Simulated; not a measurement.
Reactions of CH₃FMoO₂ (`[CH3][Mo](=[O])(=[O])[F]`).

Program: an electronic-structure code. Geometries: PBE0-D4/def2-TZVP. ΔE: electronic, gas phase. CBS: MP2 limit from def2 TZ/QZ plus the TZ coupled-cluster correction, frozen cores. This one scheme is used for every species. def2 core potentials past Kr. For Br, Ge, Mo outer-core shells are correlated without core-valence functions, which leaves a few kJ/mol of doubt a bond. Scalar relativity is left out up to krypton. Each species was taken in one conformer, which may not be the lowest.

| reaction | HF/CBS(def2) (eV) | MP2/CBS(def2) (eV) | CCSD(T)/CBS(def2) (eV) |
| --- | --- | --- | --- |
| `[CH3][Mo](=[O])(=[O])[F]` + CH₄ → `[CH3][Mo]([CH3])(=[O])=[O]` + H–F | 1.71 | 1.45 | 1.47 |
| `[CH3][Mo](=[O])(=[O])[F]` + `[F][Al]([Cl])[Br]` → `[CH3][Mo](=[O])(=[O])[Cl]` + `[F][Al]([F])[Br]` | -0.24 | -0.52 | -0.35 |
| `[CH3][Mo](=[O])(=[O])[F]` + HCl → `[O]=[Mo](=[O])([F])[Cl]` + CH₄ | -1.36 | -1.58 | -1.35 |
| `[CH3][Mo](=[O])(=[O])[F]` + `CN(C)[CH2][AlH2]` → `C[N](C)[Mo](=[O])(=[O])[F]` + `C[CH2][AlH2]` | -1.14 | -1.34 | -1.22 |
| `[CH3][Mo](=[O])(=[O])[F]` + `[CH3][GeH]([SiH3])[Cl]` → `[O]=[Mo](=[O])([F])[Cl]` + `[CH3][GeH]([CH3])[SiH3]` | -0.12 | -0.53 | -0.33 |
| `[CH3][Mo](=[O])(=[O])[F]` + H–F → `[O]=[Mo](=[O])([F])[F]` + CH₄ | -1.39 | -1.24 | -1.19 |
| `[CH3][Mo](=[O])(=[O])[F]` + HCl → `[CH3][Mo](=[O])(=[O])[Cl]` + H–F | 0.04 | -0.36 | -0.15 |
| `[CH3][Mo](=[O])(=[O])[F]` + NH₃ → `[CH3][Mo]([NH2])(=[O])=[O]` + H–F | 0.63 | 0.42 | 0.44 |
| `[CH3][Mo](=[O])(=[O])[F]` + `N[SiH]1CN1` → `[CH3][Mo]([NH2])(=[O])=[O]` + `F[SiH]1CN1` | -0.26 | -0.30 | -0.31 |
| `[CH3][Mo](=[O])(=[O])[F]` + NH₃ → `[NH2][Mo](=[O])(=[O])[F]` + CH₄ | -0.86 | -0.88 | -0.83 |

Largest T1 diagnostic: 0.025, for `[CH3][Mo]([CH3])(=[O])=[O]`, so its coupled-cluster energy is less sure.

Wall-clock times of runs on species here (2 to 15 atoms): PBE0-D4/def2-TZVP relaxation (20 runs), 0.65 to 65 s each on 2 to 4 threads, plus one NVIDIA H100 GPU for 2 of the runs; PBE0-D4/def2-TZVP vibrational analysis (18 runs), 1.2 s to 5.3 min each on 2 to 4 threads, plus one NVIDIA H100 GPU for one of the runs. They ran on various AMD EPYC, Arm Neoverse and Intel Xeon processors (where recorded). Some hosts and some GPUs were shared, so the times are rough. The program was a development build.
